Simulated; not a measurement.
The numbers below are computed, except where a source is named.
Correlation energies from several functionals, in hartree. Species: Og [Rn] 5f14 6d10 7s2 7p6; Re2+ [Xe] 4f14 5d5; Tb4+ [Xe] 4f7. Code: a radial shooting solver on a logarithmic mesh with Libxc functionals. Model: non-relativistic Kohn-Sham, exchange-only PBE, spin-polarised, spherical densities, point nucleus. Every spin shell is full or empty, so the densities are truly spherical. Functionals are evaluated on that one density, not self-consistently.

PW92: Og -12.883; Re2+ -7.5855; Tb4+ -6.2266
PZ: Og -12.904; Re2+ -7.5851; Tb4+ -6.2194
LYP: Og -6.5790; Re2+ -3.9363; Tb4+ -3.2434
PW91: Og -8.3862; Re2+ -4.7609; Tb4+ -3.8240
OP (B88): Og -6.4952; Re2+ -3.8523; Tb4+ -3.1725
TPSS: Og -7.8486; Re2+ -4.4264; Tb4+ -3.5452
revTPSS: Og -7.9033; Re2+ -4.4627; Tb4+ -3.5782
r2SCAN: Og -7.9088; Re2+ -4.4875; Tb4+ -3.5849

Cost: 3 timed runs behind this took 0.23 to 0.3 s of wall time each, on one thread (processor not recorded).
